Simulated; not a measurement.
Values are calculated unless marked as measured or tabulated.
Ionisation of the uranium ion U+, [Rn] 5f3 7s2, to U2+, [Rn] 5f4, under several functionals. Dirac Kohn-Sham, spin-unpolarised, spherical densities, finite nucleus; open shells fill j = l - 1/2 first; a radial shooting solver on a logarithmic mesh with Libxc functionals.

functional,E(U+) (hartree),Exc (hartree),IE (eV),-e(HOMO) (eV),<r> HOMO (bohr),IE error (eV)
OLYP,-28073.7592,-487.4888,11.222,9.515,3.733,-0.378
exchange-only LDA,-28040.9533,-454.2191,11.786,9.142,3.738,+0.186
"LDA (Slater exchange, Perdew-Zunger correlation)",-28050.6877,-464.0434,12.233,10.116,3.676,+0.633
XLYP,-28067.3549,-480.8407,12.256,9.798,3.712,+0.656
PW91,-28067.0013,-480.4963,11.954,9.938,3.697,+0.354

NIST Atomic Spectra Database: 11.6 eV (measured). Closest: exchange-only LDA. The Delta-SCF values span 1.03 eV, the total energies 32.81 hartree. The highest occupied level is 7s1/2. Spin polarisation and multiplet splitting are left out, so open shells lie too high by an amount that depends on their filling.

Beside tabulated values, note that spin-unpolarised runs miss the spin-polarisation part of the exchange energy of open shells.

Run times: 10 timed runs behind this needed 0.25 to 0.28 s of wall time each (median 0.27 s), on one thread (processor not recorded).
